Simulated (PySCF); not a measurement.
PySCF input file for VOF₃, SMILES [O]=[V]([F])([F])[F], multiplicity 1, PBE/def2-TZVP. Coordinates come from a ωB97X-D3(BJ)/def2-SVP optimisation. The multiplicity is an assumed one; other spin states were not compared. The isomer is the one that the SMILES or the coordinates give; other isomers of the formula were not compared.

```python
import numpy as np
from pyscf import gto, scf, dft, lo
from pyscf.data import radii
from pyscf.prop.polarizability import rks as pol

mol = gto.M(
    atom='''
    V    -0.00000000   -0.00000000   -0.03867546
    O     0.00000000    0.00000001   -1.56484575
    F     1.39851945    0.80743558    0.49660377
    F     0.00000000   -1.61487116    0.49660376
    F    -1.39851945    0.80743558    0.49660377
    ''',
    basis='def2-TZVP',
    charge=0,
    spin=0,
    symmetry=True,
    max_memory=1600,
    verbose=4,
)
mf = dft.RKS(mol, xc='pbe').density_fit(auxbasis='def2-universal-jkfit')
mf.grids.level = 3
mf.conv_tol = 1e-10
mf.max_cycle = 100
mf.kernel()
mf.analyze()

# [left out here: the lines that compute and print the populations, bond orders and multipoles]
```

Output:

```
PySCF version 2.14.0

[INPUT] verbose = 4
[INPUT] num. atoms = 5
[INPUT] num. electrons = 58
[INPUT] charge = 0
[INPUT] spin (= nelec alpha-beta = 2S) = 0
[INPUT] symmetry True subgroup None
[INPUT] Mole.unit = angstrom
[INPUT] Symbol           X                Y                Z      unit          X                Y                Z       unit  Magmom
[INPUT]  1 V      0.000000000000   0.000000000000  -0.038675460000 AA    0.000000000000   0.000000000000  -0.073086027142 Bohr   0.0
[INPUT]  2 O      0.000000000000   0.000000010000  -1.564845750000 AA    0.000000000000   0.000000018897  -2.957129894690 Bohr   0.0
[INPUT]  3 F      1.398519450000   0.807435580000   0.496603770000 AA    2.642818740377   1.525832109429   0.938445117726 Bohr   0.0
[INPUT]  4 F      0.000000000000  -1.614871160000   0.496603760000 AA    0.000000000000  -3.051664218859   0.938445098829 Bohr   0.0
[INPUT]  5 F     -1.398519450000   0.807435580000   0.496603770000 AA   -2.642818740377   1.525832109429   0.938445117726 Bohr   0.0

nuclear repulsion = 346.58266944197
point group symmetry = C3v, use subgroup Cs
symmetry origin: [0.00000000e+00 2.60651880e-09 3.90977822e-09]
symmetry axis x: [ 8.66025403e-01 -5.00000001e-01 -1.12921422e-09]
symmetry axis y: [-0.00000000e+00 -2.25842843e-09  1.00000000e+00]
symmetry axis z: [-5.00000001e-01 -8.66025403e-01 -1.95585639e-09]
num. orbitals of irrep A' = 103
num. orbitals of irrep A" = 66
number of shells = 59
number of NR pGTOs = 276
number of NR cGTOs = 169
basis = def2-TZVP
ecp = {}


[settings echo left out]
init E= -1318.65226595045
HOMO (A') = -0.494983274819143  LUMO (A") = -0.264127470142011  gap/eV = 6.28191
cycle= 1 E= -1318.30806874258  delta_E= 0.344  |g|=  1.4  |ddm|= 2.36
HOMO (A') = -0.278222914478915  LUMO (A") = -0.233534936884322  gap/eV = 1.21602
cycle= 2 E= -1305.62322375043  delta_E= 12.7  |g|= 9.26  |ddm|=    3
HOMO (A') = -0.25994827942286  LUMO (A") = -0.0987154693804762  gap/eV = 4.38737
[...]
MO #92 (A' #59), energy= 2.30408509322238 occ= 0
MO #93 (A' #60), energy= 2.39409340216273 occ= 0
MO #94 (A" #34), energy= 2.39409354370237 occ= 0
MO #95 (A" #35), energy= 2.49160478375232 occ= 0
MO #96 (A' #61), energy= 2.49160483422798 occ= 0
MO #97 (A" #36), energy= 2.52889585170617 occ= 0
MO #98 (A' #62), energy= 2.59624737249247 occ= 0
MO #99 (A' #63), energy= 2.6768474736392 occ= 0
MO #100 (A" #37), energy= 2.67684757403452 occ= 0
MO #101 (A' #64), energy= 2.71385124777339 occ= 0
MO #102 (A' #65), energy= 2.78059030506515 occ= 0
MO #103 (A" #38), energy= 2.78059032343896 occ= 0
MO #104 (A' #66), energy= 2.92631220169148 occ= 0
MO #105 (A" #39), energy= 3.1215666672756 occ= 0
MO #106 (A' #67), energy= 3.14443940921976 occ= 0
MO #107 (A" #40), energy= 3.14443978003387 occ= 0
MO #108 (A' #68), energy= 3.18041773821261 occ= 0
MO #109 (A' #69), energy= 3.18363710872941 occ= 0
MO #110 (A" #41), energy= 3.18363889076767 occ= 0
MO #111 (A' #70), energy= 3.60837767533799 occ= 0
MO #112 (A" #42), energy= 3.66583690861244 occ= 0
MO #113 (A' #71), energy= 3.66583974201681 occ= 0
MO #114 (A' #72), energy= 3.95163779827028 occ= 0
MO #115 (A' #73), energy= 4.1252955825104 occ= 0
MO #116 (A" #43), energy= 4.17851887924471 occ= 0
MO #117 (A' #74), energy= 4.17851985958958 occ= 0
MO #118 (A" #44), energy= 4.94030345104489 occ= 0
MO #119 (A' #75), energy= 4.94662569389967 occ= 0
MO #120 (A' #76), energy= 4.97660953944626 occ= 0
MO #121 (A" #45), energy= 4.97661072829928 occ= 0
MO #122 (A" #46), energy= 5.32906702570465 occ= 0
MO #123 (A' #77), energy= 5.32906725624053 occ= 0
MO #124 (A' #78), energy= 5.93136104807999 occ= 0
MO #125 (A" #47), energy= 6.08308485956945 occ= 0
MO #126 (A' #79), energy= 6.08309985410413 occ= 0
MO #127 (A' #80), energy= 6.3637331987905 occ= 0
MO #128 (A" #48), energy= 6.36373350060489 occ= 0
MO #129 (A" #49), energy= 6.6610044726546 occ= 0
MO #130 (A" #50), energy= 6.67072390009413 occ= 0
MO #131 (A' #81), energy= 6.67072727505971 occ= 0
MO #132 (A" #51), energy= 6.68127156723465 occ= 0
MO #133 (A' #82), energy= 6.68127591988796 occ= 0
MO #134 (A' #83), energy= 6.68309434032665 occ= 0
MO #135 (A" #52), energy= 6.68337524695709 occ= 0
MO #136 (A' #84), energy= 6.68338832187401 occ= 0
MO #137 (A" #53), energy= 6.6834443411316 occ= 0
MO #138 (A' #85), energy= 6.68424011874366 occ= 0
MO #139 (A" #54), energy= 6.68427720577005 occ= 0
MO #140 (A' #86), energy= 6.68585973535509 occ= 0
MO #141 (A' #87), energy= 6.71550133095015 occ= 0
MO #142 (A' #88), energy= 6.71888821988385 occ= 0
MO #143 (A" #55), energy= 6.71890204352961 occ= 0
MO #144 (A" #56), energy= 6.74508763002241 occ= 0
MO #145 (A' #89), energy= 6.74510120190606 occ= 0
MO #146 (A" #57), energy= 6.75222555919481 occ= 0
MO #147 (A' #90), energy= 6.8998642027636 occ= 0
MO #148 (A" #58), energy= 6.90051343846873 occ= 0
MO #149 (A' #91), energy= 6.90051716305553 occ= 0
MO #150 (A' #92), energy= 6.99781887817937 occ= 0
MO #151 (A" #59), energy= 8.04118910023798 occ= 0
MO #152 (A" #60), energy= 8.05071853911224 occ= 0
MO #153 (A' #93), energy= 8.05073019765081 occ= 0
MO #154 (A' #94), energy= 8.095587004705 occ= 0
MO #155 (A" #61), energy= 8.09566983136898 occ= 0
MO #156 (A' #95), energy= 8.1238672754858 occ= 0
MO #157 (A" #62), energy= 8.15438706002917 occ= 0
MO #158 (A" #63), energy= 8.20592437949181 occ= 0
MO #159 (A' #96), energy= 8.2059262775147 occ= 0
MO #160 (A' #97), energy= 8.23320531824523 occ= 0
MO #161 (A" #64), energy= 8.36099269152697 occ= 0
MO #162 (A' #98), energy= 8.36104115614554 occ= 0
MO #163 (A' #99), energy= 8.61345617115697 occ= 0
MO #164 (A" #65), energy= 8.68500154746206 occ= 0
MO #165 (A' #100), energy= 8.6850059649413 occ= 0
MO #166 (A' #101), energy= 43.1609157771136 occ= 0
MO #167 (A' #102), energy= 56.3951754073508 occ= 0
MO #168 (A" #66), energy= 56.444996312031 occ= 0
MO #169 (A' #103), energy= 56.4449973516416 occ= 0
 ** Mulliken pop on meta-lowdin orthogonal AOs  **
 ** Mulliken pop  **
pop of  0 V 1s            1.99999
pop of  0 V 2s            1.99980
pop of  0 V 3s            1.99966
pop of  0 V 4s            0.22433
pop of  0 V 5s            0.00252
pop of  0 V 6s            0.00109
pop of  0 V 2px           1.99996
pop of  0 V 2py           1.99996
pop of  0 V 2pz           1.99995
pop of  0 V 3px           1.99893
pop of  0 V 3py           1.99893
pop of  0 V 3pz           1.99830
pop of  0 V 4px           0.00666
pop of  0 V 4py           0.00666
pop of  0 V 4pz           0.00643
pop of  0 V 5px           0.00279
pop of  0 V 5py           0.00279
pop of  0 V 5pz           0.00143
pop of  0 V 3dxy          0.52770
pop of  0 V 3dyz          0.70362
pop of  0 V 3dz^2         0.80982
pop of  0 V 3dxz          0.70362
pop of  0 V 3dx2-y2       0.52769
pop of  0 V 4dxy          0.00455
pop of  0 V 4dyz          0.00293
pop of  0 V 4dz^2         0.01046
pop of  0 V 4dxz          0.00293
pop of  0 V 4dx2-y2       0.00455
pop of  0 V 5dxy          0.00050
pop of  0 V 5dyz          0.00065
pop of  0 V 5dz^2         0.00060
pop of  0 V 5dxz          0.00065
pop of  0 V 5dx2-y2       0.00050
pop of  0 V 6dxy          0.00015
pop of  0 V 6dyz          0.00014
pop of  0 V 6dz^2         0.00020
pop of  0 V 6dxz          0.00014
pop of  0 V 6dx2-y2       0.00015
pop of  0 V 4f-3          0.00083
pop of  0 V 4f-2          0.00076
pop of  0 V 4f-1          0.00172
pop of  0 V 4f+0          0.00149
pop of  0 V 4f+1          0.00172
pop of  0 V 4f+2          0.00076
pop of  0 V 4f+3          0.00123
pop of  1 O 1s            1.99993
pop of  1 O 2s            1.86048
pop of  1 O 3s            0.00532
pop of  1 O 4s            0.00013
pop of  1 O 5s            0.00008
pop of  1 O 2px           1.50099
pop of  1 O 2py           1.50099
pop of  1 O 2pz           1.42469
pop of  1 O 3px           0.00174
pop of  1 O 3py           0.00174
pop of  1 O 3pz           0.00096
pop of  1 O 4px           0.00008
pop of  1 O 4py           0.00008
pop of  1 O 4pz           0.00048
pop of  1 O 3dxy          0.00002
pop of  1 O 3dyz          0.00292
pop of  1 O 3dz^2         0.00270
pop of  1 O 3dxz          0.00292
pop of  1 O 3dx2-y2       0.00002
pop of  1 O 4dxy          0.00002
pop of  1 O 4dyz          0.00017
pop of  1 O 4dz^2         0.00014
pop of  1 O 4dxz          0.00017
pop of  1 O 4dx2-y2       0.00002
pop of  1 O 4f-3          0.00000
pop of  1 O 4f-2          0.00000
pop of  1 O 4f-1          0.00010
pop of  1 O 4f+0          0.00012
pop of  1 O 4f+1          0.00010
pop of  1 O 4f+2          0.00000
pop of  1 O 4f+3          0.00000
pop of  2 F 1s            1.99995
pop of  2 F 2s            1.91898
pop of  2 F 3s            0.00341
pop of  2 F 4s            0.00037
pop of  2 F 5s            0.00002
pop of  2 F 2px           1.77512
pop of  2 F 2py           1.81136
pop of  2 F 2pz           1.85885
pop of  2 F 3px           0.00133
pop of  2 F 3py           0.00152
pop of  2 F 3pz           0.00143
pop of  2 F 4px           0.00019
pop of  2 F 4py           0.00013
pop of  2 F 4pz           0.00010
pop of  2 F 3dxy          0.00116
pop of  2 F 3dyz          0.00040
pop of  2 F 3dz^2         0.00055
pop of  2 F 3dxz          0.00097
pop of  2 F 3dx2-y2       0.00115
pop of  2 F 4dxy          0.00012
pop of  2 F 4dyz          0.00005
pop of  2 F 4dz^2         0.00006
pop of  2 F 4dxz          0.00010
pop of  2 F 4dx2-y2       0.00012
pop of  2 F 4f-3          0.00002
pop of  2 F 4f-2          0.00002
pop of  2 F 4f-1          0.00001
pop of  2 F 4f+0          0.00001
pop of  2 F 4f+1          0.00002
pop of  2 F 4f+2          0.00001
pop of  2 F 4f+3          0.00002
pop of  3 F 1s            1.99995
pop of  3 F 2s            1.91898
pop of  3 F 3s            0.00341
pop of  3 F 4s            0.00037
pop of  3 F 5s            0.00002
pop of  3 F 2px           1.82947
pop of  3 F 2py           1.75700
pop of  3 F 2pz           1.85885
pop of  3 F 3px           0.00162
pop of  3 F 3py           0.00123
pop of  3 F 3pz           0.00143
pop of  3 F 4px           0.00010
pop of  3 F 4py           0.00022
pop of  3 F 4pz           0.00010
pop of  3 F 3dxy          0.00115
pop of  3 F 3dyz          0.00126
pop of  3 F 3dz^2         0.00055
pop of  3 F 3dxz          0.00012
pop of  3 F 3dx2-y2       0.00117
pop of  3 F 4dxy          0.00012
pop of  3 F 4dyz          0.00013
pop of  3 F 4dz^2         0.00006
pop of  3 F 4dxz          0.00002
pop of  3 F 4dx2-y2       0.00012
pop of  3 F 4f-3          0.00002
pop of  3 F 4f-2          0.00001
pop of  3 F 4f-1          0.00002
pop of  3 F 4f+0          0.00001
pop of  3 F 4f+1          0.00000
pop of  3 F 4f+2          0.00002
pop of  3 F 4f+3          0.00002
pop of  4 F 1s            1.99995
pop of  4 F 2s            1.91898
pop of  4 F 3s            0.00341
pop of  4 F 4s            0.00037
pop of  4 F 5s            0.00002
pop of  4 F 2px           1.77512
pop of  4 F 2py           1.81135
pop of  4 F 2pz           1.85885
pop of  4 F 3px           0.00133
pop of  4 F 3py           0.00152
pop of  4 F 3pz           0.00143
pop of  4 F 4px           0.00019
pop of  4 F 4py           0.00013
pop of  4 F 4pz           0.00010
pop of  4 F 3dxy          0.00116
pop of  4 F 3dyz          0.00040
pop of  4 F 3dz^2         0.00055
pop of  4 F 3dxz          0.00097
pop of  4 F 3dx2-y2       0.00115
pop of  4 F 4dxy          0.00012
pop of  4 F 4dyz          0.00005
pop of  4 F 4dz^2         0.00006
pop of  4 F 4dxz          0.00010
pop of  4 F 4dx2-y2       0.00012
pop of  4 F 4f-3          0.00002
pop of  4 F 4f-2          0.00002
pop of  4 F 4f-1          0.00001
pop of  4 F 4f+0          0.00001
pop of  4 F 4f+1          0.00002
pop of  4 F 4f+2          0.00001
pop of  4 F 4f+3          0.00002
 [note: PySCF takes these on meta-Lowdin orbitals]
 ** Mulliken atomic charges  **
charge of    0V =      1.43974
charge of    1O =     -0.30715
charge of    2F =     -0.37753
charge of    3F =     -0.37753
charge of    4F =     -0.37753
Dipole moment(X, Y, Z, Debye):  0.00000, -0.00000,  0.36265
Mulliken charges [ 1.4494 -0.3677 -0.3606 -0.3606 -0.3606] spin [0. 0. 0. 0. 0.]
lowdin charges [ 0.4136 -0.0786 -0.1117 -0.1117 -0.1117] spin [0. 0. 0. 0. 0.]
meta_lowdin charges [ 1.4397 -0.3071 -0.3775 -0.3775 -0.3775] spin [0. 0. 0. 0. 0.]
IAO charges [ 1.5075 -0.3417 -0.3886 -0.3886 -0.3886] spin [0. 0. 0. 0. 0.]
bond order V1-O2: Mayer 2.191, Wiberg (Lowdin) 2.916
bond order V1-F3: Mayer 0.973, Wiberg (Lowdin) 1.513
bond order O2-F3: Mayer 0.081, Wiberg (Lowdin) 0.112
bond order V1-F4: Mayer 0.973, Wiberg (Lowdin) 1.513
bond order O2-F4: Mayer 0.081, Wiberg (Lowdin) 0.112
bond order V1-F5: Mayer 0.973, Wiberg (Lowdin) 1.513
bond order O2-F5: Mayer 0.081, Wiberg (Lowdin) 0.112
dipole / D [ 0.     -0.      0.3626] traceless quadrupole (Buckingham) / D A [[-0.1594 -0.     -0.    ]
 [-0.     -0.1594  0.    ]
 [-0.      0.      0.3188]]
ESP charges [ 1.115  -0.3247 -0.2636 -0.2631 -0.2636]
Isotropic polarizability 33.3306108218
Polarizability anisotropy 3.37428664983
```

Self-consistency was reached.
